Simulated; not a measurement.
Geometry optimisation, RKS PBE0/def2-mTZVP.

Input file:

```yaml
crystal:
  periodic: [false, false, false]
  atoms:
    - { symbol: B, position_ang: [-0.065294, -0.674662, -0.40242] }
    - { symbol: C, position_ang: [-0.001967, 0.037712, 2.327283] }
    - { symbol: H, position_ang: [-0.358965, 0.108229, 3.356463] }
    - { symbol: H, position_ang: [1.087542, 0.05084, 2.329577] }
    - { symbol: H, position_ang: [-0.3812, 0.894188, 1.773036] }
    - { symbol: C, position_ang: [1.37477, -0.090491, -0.561241] }
    - { symbol: H, position_ang: [2.152195, -0.773947, -0.211564] }
    - { symbol: H, position_ang: [1.563165, 0.11205, -1.621118] }
    - { symbol: H, position_ang: [1.499767, 0.862756, -0.043883] }
    - { symbol: Cl, position_ang: [-1.492951, 0.302721, -0.83927] }
    - { symbol: "N", position_ang: [-0.32261, -2.077237, -0.061073] }
    - { symbol: H, position_ang: [-1.232737, -2.498506, -0.148409] }
    - { symbol: H, position_ang: [0.425066, -2.718796, 0.149546] }
    - { symbol: H, position_ang: [-0.355681, -0.900358, 1.879472] }
basis:
  gaussian: { orbitals: def2-mTZVP }
hamiltonian:
  xc: pbe0
relax:
  f_tol: 0.03
  max_steps: 50
```

Launched with:

```bash
$ dft run input.yaml --threads 4 --pin off --max-ram 5120MiB --backend cpu --events-out ev --progress --plain --runs-dir out
```

Q: Where does it end, and by what steps?

A: The run converged. The force dipped under the threshold on the way, but the program's further checks kept it going. After 13 steps the energy has fallen by 0.393 eV; H4 moved furthest, 0.86 Å.

```tsv
step	energy less start (eV)	largest force component (eV/Å)	accepted
0	0.0000	2.576	yes
1	-0.2519	0.985	yes
2	-0.3457	0.438	yes
3	-0.3694	0.345	yes
4	-0.3832	0.123	yes
5	-0.3878	0.088	yes
6	-0.3904	0.043	yes
7	-0.3912	0.045	yes
8	-0.3918	0.032	yes
9	-0.3920	0.030	yes
10	-0.3920	0.066	no
11	-0.3923	0.008	yes
12	-0.3924	0.096	yes
13	-0.3927	0.018	yes
```

```xyz
14
Properties=species:S:1:pos:R:3
B -0.034 -0.880 -0.866
C -0.041 0.300 3.000
H -0.466 0.285 4.004
H 1.031 0.491 3.063
H -0.519 1.087 2.417
C 1.399 -0.256 -0.894
H 2.185 -0.968 -0.627
H 1.631 0.145 -1.885
H 1.465 0.590 -0.203
Cl -1.444 0.147 -1.297
N -0.301 -2.200 -0.522
H -1.228 -2.594 -0.510
H 0.426 -2.851 -0.271
H -0.213 -0.661 2.516
```

Whether the end is a true minimum wasn't checked by a vibrational analysis.

The run took 31 s on 4 threads of Arm Neoverse V1, on a shared host, peak memory 0.3 GiB.
